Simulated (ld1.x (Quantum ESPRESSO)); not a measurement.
# Ga (Z = 31): TM pseudisation with PBE, scalar-relativistic reference atom.

```
Element                 : gallium
Generator               : ld1.x (Quantum ESPRESSO) 7.5
Type                    : norm-conserving Troullier–Martins (Kleinman–Bylander form)
Functional              : PBE
Relativity              : scalar-relativistic
Frozen core             : [Ar]
Valence charge          : 13
Reference configuration : 3d10 4s2 4p0.75 (charge +0.25)
Partial waves           : 4s (bound): rc 1.85 bohr; 4p (bound): rc 1.80 bohr; 3d (bound): rc 1.20 bohr; 4f channel at 0.15 Ry: rc 1.50 bohr
Local potential         : all-electron potential smoothed inside 1.50 bohr (lloc = -2)
Core correction         : a·sin(br)/r model core, default radius (core density twice the valence density)
```

All-electron outer shells of the reference configuration (PBE, scalar-relativistic, ld1.x):

```csv
shell,level (eV),outermost node (bohr),outermost maximum (bohr)
3s,-149.96,0.27,0.56
3p,-100.69,0.24,0.56
3d,-20.99,–,0.53
4s,-10.62,0.81,1.87
4p,-4.04,0.87,2.47
```

What the tests gave:

```json
{
  "Cutoffs needed": "180 Ry and over 300 Ry (the cutoffs (Ry, on a coarse ladder) from which the occupation-weighted sum of valence levels, in a spherical-Bessel basis at the reference potential, stays within 10 and 1 mRy of its value at 400 Ry)",
  "Ghost test": "no extra level below or beside the all-electron valence levels (s, p, d, f tested) (spherical-Bessel basis up to 400 Ry, 20 bohr box)",
  "Largest excitation error": "-303 meV (all-electron minus pseudo) for 3d9 4s2 4p1, out of 7 test configurations"
}
```

Generation and tests took about 3.2 s on one core of a shared server CPU.
